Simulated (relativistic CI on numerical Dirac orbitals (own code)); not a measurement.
# Sensitivity of the levels of Ac67+ to α and to the nuclear radius

Method of calculation: Dirac-Coulomb-Breit CI, KLI orbitals optimised for each configuration, derivatives by finite differences, unscaled Slater integrals, QED left out (own radial code, finite nucleus).

CI space (outside the closed core [Ne] 3s2): 3p6 3d4, 3p5 3d5, 3p4 3d6, 3p6 3d3 4p, 3p6 3d2 4s2, 3p6 3d2 4s 4p. Levels of other configurations are missing.

With x = (α/α₀)² − 1 an excitation energy changes as ω = ω₀ + qx; K = 2q/ω₀ is the relative enhancement. Terms are leading LS components, so labels can repeat. The field-shift factor is F = δν/δ⟨r²⟩ for the transition from the lowest level.

Lowest level 3p6 3d4 3P_0.

| Level | ω₀ (cm⁻¹) | q (cm⁻¹) | F (GHz/fm²) |
| --- | --- | --- | --- |
| 3p6 3d4 5D_1 | 1309267 | 1.438e+06 | 82.1 |
| 3p6 3d4 3F_4 | 1424661 | 1.411e+06 | 83.2 |
| 3p6 3d4 5D_2 | 1475533 | 1.442e+06 | 84.5 |
| 3p6 3d4 3F_3 | 1507299 | 1.437e+06 | 84.9 |
| 3p6 3d4 5D_2 | 2701719 | 2.863e+06 | 165 |
| 3p6 3d4 5D_0 | 2709285 | 2.88e+06 | 166 |
| 3p6 3d4 3H_4 | 2731854 | 2.857e+06 | 165 |
| 3p6 3d4 5D_3 | 2758946 | 2.87e+06 | 166 |
| 3p6 3d4 3H_5 | 2783148 | 2.839e+06 | 166 |
| 3p6 3d4 1I_6 | 2807002 | 2.822e+06 | 166 |
| 3p6 3d4 3D_1 | 2857841 | 2.881e+06 | 168 |
| 3p6 3d4 3F_3 | 2873711 | 2.852e+06 | 167 |
| 3p6 3d4 3G_4 | 2881208 | 2.849e+06 | 167 |
| 3p6 3d4 3F_2 | 2906257 | 2.864e+06 | 168 |
| 3p6 3d4 3F_2 | 3037045 | 2.879e+06 | 170 |
| 3p6 3d4 3F_4 | 3093990 | 2.871e+06 | 170 |
| 3p6 3d4 1D_2 | 3242136 | 2.902e+06 | 173 |
| 3p6 3d4 1S_0 | 3429840 | 2.938e+06 | 177 |
| 3p6 3d4 5D_4 | 4129684 | 4.299e+06 | 248 |
| 3p6 3d4 3F_3 | 4145074 | 4.304e+06 | 249 |
| 3p6 3d4 3D_1 | 4201058 | 4.312e+06 | 250 |
| 3p6 3d4 3H_6 | 4203768 | 4.271e+06 | 249 |
| 3p6 3d4 3G_5 | 4205523 | 4.287e+06 | 249 |

At this charge energies of transitions that change n are usually good to better than 1 %, and those within a shell (Δn = 0) to a few per cent.

Which transition from the lowest level has the largest |K|?

3p6 3d4 5D_1 at 1309267 cm⁻¹, K = 2.2.
